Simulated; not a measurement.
All-electron atom: Mo II in [Kr] 4d5. Calculated with a radial shooting solver on a logarithmic mesh with Libxc functionals: Dirac Kohn-Sham, BLYP, spin-unpolarised, spherical densities, finite nucleus; open shells are shared between the two j in proportion to 2j + 1; Fermi nuclear charge, rms radius 4.4091 fm.

Unscreened Slater integrals over Kohn-Sham orbitals (hartree). Large and small components are both included.

integral           value
F0(4d5/2,4d5/2)  0.47803
F2(4d5/2,4d5/2)  0.23136
F4(4d5/2,4d5/2)  0.14840
F0(4d5/2,4d3/2)  0.48093
F2(4d5/2,4d3/2)  0.23284
G2(4d5/2,4d3/2)  0.23278
G4(4d5/2,4d3/2)  0.14934
F0(4d5/2,4p3/2)  0.56698
F2(4d5/2,4p3/2)  0.26314
G1(4d5/2,4p3/2)  0.32109
G3(4d5/2,4p3/2)  0.19364
F0(4d5/2,4p1/2)  0.57137
G3(4d5/2,4p1/2)  0.19059
F0(4d3/2,4d3/2)  0.48387
F2(4d3/2,4d3/2)  0.23438
F0(4d3/2,4p3/2)  0.57166
F2(4d3/2,4p3/2)  0.26674
G1(4d3/2,4p3/2)  0.32676
G3(4d3/2,4p3/2)  0.19713
F0(4d3/2,4p1/2)  0.57617
G1(4d3/2,4p1/2)  0.32202
F0(4p3/2,4p3/2)  0.72198
F2(4p3/2,4p3/2)  0.37794
F0(4p3/2,4p1/2)  0.73110
G2(4p3/2,4p1/2)  0.38204
F0(4p1/2,4p1/2)  0.74066

Time and hardware: the calculation behind this needed 0.15 s of wall time on one thread of Arm Neoverse N1. The host was shared, so the time is rough.
